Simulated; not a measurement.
Values are calculated unless marked as measured or tabulated.
Es, configuration [Rn] 5f11 7s2.

Level of theory: scalar-relativistic Kohn-Sham, r2SCAN, spin-polarised, spherical densities, finite nucleus; open shells are filled with parallel spins first (spin-orbit coupling, left out, can overturn this in heavy ions); meta-GGA in the generalised Kohn-Sham scheme; Fermi nuclear charge, rms radius 5.85 fm (estimated from 0.836 A^(1/3) + 0.57 fm) (a radial shooting solver on a logarithmic mesh with Libxc functionals).

Energy parts (Ry):
| part | energy |
|---|---|
| total | -67597.1983 |
| kinetic | 82151.6155 |
| electron-nucleus | -173573.7336 |
| Hartree | 24905.4876 |
| exchange-correlation | -1080.5678 |

Orbitals (lengths in bohr, moments of r in powers of bohr; r(max) is where P^2 peaks):
orbital	occ.	eigenvalue (Ry)	r(max)	<r^2>	<r>	<r^4>
1s down	1	-10226.32	0.007063	0.0002114	0.01220	1.313e-07
1s up	1	-10226.32	0.007063	0.0002114	0.01220	1.313e-07
2s down	1	-1970.846	0.04295	0.003124	0.05114	0.00001729
2s up	1	-1970.846	0.04295	0.003124	0.05114	0.00001729
2p up	3	-1591.370	0.03756	0.002917	0.04873	0.00001709
2p down	3	-1591.370	0.03756	0.002917	0.04873	0.00001709
3s up	1	-510.2399	0.1222	0.02003	0.1321	0.0006069
3s down	1	-510.1966	0.1222	0.02003	0.1321	0.0006068
3p up	3	-406.3633	0.1268	0.02218	0.1381	0.0007704
3p down	3	-406.3171	0.1268	0.02217	0.1381	0.0007703
3d up	5	-325.9672	0.1042	0.01862	0.1263	0.0006030
3d down	5	-325.9318	0.1042	0.01862	0.1263	0.0006029
4s up	1	-135.9953	0.2712	0.09095	0.2840	0.01179
4s down	1	-135.9758	0.2712	0.09097	0.2840	0.01180
4p up	3	-102.0698	0.2933	0.1083	0.3089	0.01702
4p down	3	-102.0583	0.2933	0.1083	0.3089	0.01702
4d up	5	-71.28830	0.2958	0.1173	0.3195	0.02101
4d down	5	-71.27326	0.2959	0.1173	0.3195	0.02100
4f up	7	-40.01721	0.2540	0.1118	0.3101	0.02171
4f down	7	-39.98238	0.2541	0.1117	0.3101	0.02167
5s up	1	-31.18984	0.5548	0.3763	0.5804	0.1976
5s down	1	-31.07437	0.5541	0.3751	0.5794	0.1963
5p up	3	-20.43620	0.6198	0.4836	0.6566	0.3325
5p down	3	-20.27630	0.6188	0.4820	0.6554	0.3304
5d up	5	-9.94933	0.6910	0.6540	0.7589	0.6440
5d down	5	-9.76033	0.6897	0.6529	0.7581	0.6438
6s up	1	-4.42764	1.166	1.829	1.279	4.847
6s down	1	-4.28522	1.169	1.858	1.288	5.019
6p up	3	-1.91311	1.416	2.975	1.622	13.69
6p down	3	-1.82439	1.426	3.053	1.642	14.53
5f up	7	-0.41827	0.8448	1.629	1.141	6.620
7s up	1	-0.30535	3.295	17.42	3.915	481.5
7s down	1	-0.29565	3.358	18.17	3.997	526.2
5f down	4	-0.24941	0.8462	1.780	1.179	9.056
7p up	0	-0.04444	4.655	34.85	5.517	2132
7p down	0	-0.04377	4.768	35.39	5.581	2070
6d up	0	-0.04008	2.324	16.04	3.583	590.5
6d down	0	-0.02241	2.466	18.04	3.801	740.6

The highest occupied level is 5f down at -3.393 eV. For comparison, the ionisation energy in NIST's Atomic Spectra Database is 6.368 eV (measured). In exact Kohn-Sham theory the highest level is minus the ionisation energy, but local and semilocal functionals leave it too shallow, through self-interaction and a potential that decays too fast; potentials with the right tail come closer. Summed over all electrons, <r^2> = 90.02 bohr^2, which gives a Langevin (diamagnetic) susceptibility term of -71.3 x 10^-6 cm^3/mol. The density falls to 0.001 e/bohr^3 at r = 5.09 bohr. The spin density at the nucleus is 4.38 e/bohr^3 (1s 0.08, 2s -1.23, 3s -22.75, 4s 29.36, 5s -83.08, 6s 70.25, 7s 11.74).

Time and hardware: the calculation behind this took 0.59 s (wall time) on one thread (processor not recorded).
